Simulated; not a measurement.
CH4N2OSi (`N=C1O[SiH]1N`). Total charge 0; spin multiplicity 1.

Cartesian coordinates in Å:
```
N 0.074 2.484 0.013
C 0.252 1.258 0.140
O 0.305 0.439 1.294
Si 0.491 -0.498 -0.097
N -0.702 -1.583 -0.566
H -0.041 2.939 0.922
H 1.803 -1.142 -0.293
H -0.497 -2.533 -0.820
H -1.684 -1.364 -0.594
```

What are the harmonic wavenumbers in cm⁻¹ at PBE0-D4/def2-TZVP (finite differences of forces, unscaled)? (Estimate.)

Computed: 137, 221, 301, 362, 399, 437, 605, 687, 697, 764, 878, 910, 942, 1025, 1188, 1575, 1831, 2281, 3449, 3625, 3726.

Is this a minimum?

Yes, all 21 modes are real.

Give the ideal-gas thermochemistry at 298.15 K and 1 bar (rigid rotor, harmonic oscillator; point group C1, symmetry number 1).

Zero-point energy 155.8 kJ/mol; H(298) − E = 174.2 kJ/mol; entropy 318.8 J/(mol·K), of which translation 164.7, rotation 108.2, vibration 45.9; G(298) − E = 79.1 kJ/mol.

Wall-clock times of runs on this molecule (9 atoms): PBE0-D4/def2-TZVP relaxation, 62 s; PBE0-D4/def2-TZVP vibrational analysis, 2.9 min. They ran on 2 threads of Arm Neoverse V1. The hosts were shared with other jobs. The program was a development build.
